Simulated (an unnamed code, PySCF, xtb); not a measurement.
Reaction 6 R1 + R2 → 3 P1 + 4 P2, each structure at its B3LYP-D3(BJ)/def2-SVP stationary point, reached from a drawn start (curvature not checked).
R1: H2 (SMILES [H][H]), charge 0, multiplicity 1.
P1, H2O (SMILES O) (charge 0, multiplicity 1):
```xyz
3

O      0.00000     0.00000     0.40073
H      0.00000     0.75701    -0.20042
H      0.00000    -0.75701    -0.20042
```
P2, SiH4 (SMILES [SiH4]) (charge 0, multiplicity 1):
```xyz
5

Si     0.0000     0.0000     0.0000
H      0.8605     0.8605     0.8605
H     -0.8605    -0.8605     0.8605
H     -0.8605     0.8605    -0.8605
H      0.8605    -0.8605    -0.8605
```
R2: H10O3Si4 (SMILES [SiH3]O[SiH](O[SiH3])O[SiH3]), charge 0, multiplicity 1.

```
level                                                     reaction energy (kcal/mol)  minus MP2/CBS(cc-pV(T+d)Z, cc-pV(Q+d)Z) + ΔCCSD(T)/cc-pV(D+d)Z
--------------------------------------------------------  --------------------------  --------------------------------------------------------------
GFN1-xTB                                                                      175.80                                                           56.95
GFN2-xTB                                                                      119.60                                                            0.76
HF/cc-pV(D+d)Z                                                                 87.52                                                          -31.33
SVWN5/def2-TZVPP                                                              108.53                                                          -10.32
PBE-D3(BJ)/def2-TZVPP                                                         106.92                                                          -11.92
PBE-D4/def2-TZVPP                                                             108.81                                                          -10.04
BLYP-D3(BJ)/def2-TZVPP                                                        120.09                                                            1.24
BLYP-D4/def2-TZVPP                                                            122.44                                                            3.59
r2SCAN-D3(BJ)/def2-TZVPP                                                      122.25                                                            3.40
r2SCAN-D4/def2-TZVPP                                                          122.23                                                            3.38
B3LYP-D4/def2-TZVPP                                                           121.27                                                            2.42
PBE0/def2-TZVPP                                                               101.68                                                          -17.17
PBE0-D3(BJ)/def2-TZVPP                                                        107.94                                                          -10.91
wB97X-V/def2-TZVPP                                                            116.41                                                           -2.43
wB97M-V/def2-TZVPP                                                            118.82                                                           -0.03
MP2/CBS(cc-pV(T+d)Z, cc-pV(Q+d)Z)                                             129.99                                                           11.14
SCS-MP2/cc-pV(D+d)Z                                                           103.78                                                          -15.07
SCS-MP2/cc-pV(T+d)Z                                                           126.84                                                            7.99
SCS-MP2/cc-pV(Q+d)Z                                                           126.46                                                            7.61
MP2/CBS(cc-pV(T+d)Z, cc-pV(Q+d)Z) + ΔCCSD(T)/cc-pV(D+d)Z                      118.85                                                            0.00
```

 The comparison column counts from a level with limits of its own.

P less R. No zero-point or thermal terms. One arrangement of each flexible species, with no search for the lowest.

Correlated levels freeze the cores. CBS: X⁻³ extrapolation of the correlation energy, Hartree–Fock from the larger set.

Run with the unnamed code (Gaussian orbitals); PySCF for the D3/D4 terms; xtb for the GFN methods. All values are computed, each at the level named.

The unnamed code is a quantum-chemistry and plane-wave program.
